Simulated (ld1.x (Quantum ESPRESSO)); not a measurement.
## Plane-wave convergence, TM potential for fermium

```
Element                 : Fm
Generator               : ld1.x (Quantum ESPRESSO) 7.5
Type                    : norm-conserving Troullier–Martins (Kleinman–Bylander form)
Functional              : PBEsol
Relativity              : scalar-relativistic
Frozen core             : [Xe] 4f14 5d10
Valence charge          : 22
Reference configuration : 5f12 6s2 6p6 6d0 7s1.75 7p0.25
Partial waves           : 6p (bound): rc 2.60 bohr; 6d (bound, empty): rc 3.50 bohr; 5f (bound): rc 1.15 bohr; 6s (bound): rc 1.50 bohr
Local potential         : the s channel
Core correction         : none
```

Occupied shells without a wave of their own: 7p, 7s. They enter only through the test configuration that unscreens the potential.

The pseudo-atom Hamiltonian at the reference potential is diagonalised in spherical Bessel functions j_l(qr) that vanish at 20 bohr, with q² up to the cutoff. All-electron valence levels (Ry): 6p -1.8733, 7p -0.0767, 6d -0.0629, 5f -0.4052, 6s -4.4604, 7s -0.3233.

Problem. How do the lowest levels (Ry) of each channel move with the cutoff, and are there ghosts?

Solution.

```csv
cutoff (Ry),p #1,p #2,p #3,d #1,f #1,f #2,s #1,s #2,s #3,Σ f·Δε (mRy)
8,-1.8045,-0.0725,0.0409,-0.0535,0.0835,0.2016,-3.6633,-0.2605,-0.0046,7999.3
15,-1.8726,-0.0784,0.0385,-0.0628,0.0835,0.2014,-4.0735,-0.2888,-0.0084,6719.4
21,-1.8729,-0.0784,0.0385,-0.0629,0.0835,0.2013,-4.3469,-0.3174,-0.0121,6120.8
35,-1.8733,-0.0785,0.0384,-0.0629,0.0835,0.2011,-4.4127,-0.3288,-0.0136,5966.5
50,-1.8733,-0.0786,0.0384,-0.0629,0.0835,0.2009,-4.4395,-0.3302,-0.0137,5910.4
60,-1.8733,-0.0786,0.0384,-0.0629,0.0835,0.2006,-4.4532,-0.3314,-0.0139,5880.6
90,-1.8733,-0.0786,0.0384,-0.0629,0.0119,0.0841,-4.4585,-0.3323,-0.0140,5009.9
120,-1.8733,-0.0786,0.0384,-0.0629,-0.3349,0.0836,-4.4602,-0.3324,-0.0140,845.0
180,-1.8733,-0.0786,0.0384,-0.0629,-0.4045,0.0836,-4.4604,-0.3324,-0.0140,8.8
230,-1.8733,-0.0786,0.0384,-0.0629,-0.4051,0.0836,-4.4605,-0.3324,-0.0140,1.3
350,-1.8733,-0.0786,0.0384,-0.0629,-0.4052,0.0836,-4.4605,-0.3324,-0.0140,0.0
400,-1.8733,-0.0786,0.0384,-0.0629,-0.4052,0.0836,-4.4605,-0.3324,-0.0140,0.0
```

Result: no extra level below or beside the all-electron valence levels (p, d, f, s tested); 10 mRy is reached at 180 Ry and 1 mRy at 260 Ry.

Its largest configuration-test error is -413 meV.

The calculation behind this took 4.3 s on one thread (processor not recorded).
